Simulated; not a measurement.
`[SiH3]C=[Se]` + `[AlH2][O]CS` → `[AlH2][O]CS[SiH3]` + `C=[Se]`  (ligand exchange at the Si–C bond)

Isolated molecules relaxed with PBE0-D4/def2-TZVP; ΔE leaves out vibrations. CCSD(T)/CBS is the MP2 limit (def2-TZVPP, def2-QZVPP) plus CCSD(T) − MP2 in def2-TZVPP, frozen cores. Functionals use def2-TZVPP. B3LYP here is the variant with VWN-RPA as its local correlation; programs differ in this. For Se outer-core shells are correlated without core-valence functions, which leaves a few kJ/mol of doubt a bond. Scalar relativity is left out up to krypton. Each species was taken in one conformer, which may not be the lowest. Close contacts that the SMILES don't draw, and that count in the energies: S···Al 2.54 Å in `[AlH2][O]CS`; S···Al 2.50 Å in `[AlH2][O]CS[SiH3]`.

```
             level  ΔE (kJ/mol)  difference from CCSD(T)/CBS
          B3LYP-D4        -53.2                          1.9
           ωB97M-V        -54.5                          0.6
               PBE        -49.7                          5.4
              PBE0        -52.0                          3.1
     HF/def2-TZVPP        -48.8                          6.3
    MP2/def2-TZVPP        -54.1                          1.0
SCS-MP2/def2-TZVPP        -51.2                          3.9
   CCSD/def2-TZVPP        -50.9                          4.2
     HF/def2-QZVPP        -48.9                          6.2
SCS-MP2/def2-QZVPP        -52.7                          2.4
       CCSD(T)/CBS        -55.1                            0
```

Largest T1 diagnostic among the species: 0.015.

The D4 term adds −7.2 kJ/mol with B3LYP and −4.1 kJ/mol with PBE0; it sums over pairs of atoms, weighted by their polarisabilities, and B3LYP, whose exchange is more repulsive, gets the larger term. In def2-TZVPP, CCSD(T) changes the Hartree–Fock value by −3.5 kJ/mol (the triples alone add −1.4 kJ/mol) and MP2 changes it by −5.3 kJ/mol.

CCSD(T)/CBS has its own doubt, a few kJ/mol and more with outer-core shells, so smaller differences from it don't rank the levels.

Wall-clock times of runs on species here (4 to 12 atoms): PBE0-D4/def2-TZVPP single point (4 runs), 0.55 to 4.9 s each on 2 to 4 threads; B97M-V/def2-TZVPP single point (3 runs), 2 to 14 s each on 2 to 4 threads; wB97M-V/def2-TZVPP single point (4 runs), 2 to 18 s each on 2 to 4 threads; MP2/def2-QZVPP single point (3 runs), 26 to 34 s each on 2 to 4 threads; CCSD(T)/def2-QZVPP single point, 33 s on 4 threads; PBE0-D4/def2-TZVP vibrational analysis (3 runs), 11 s to 3.9 min each on 2 to 4 threads. They ran on various AMD EPYC, Arm Neoverse and Intel Xeon processors. The hosts were shared with other jobs. The program was a development build.
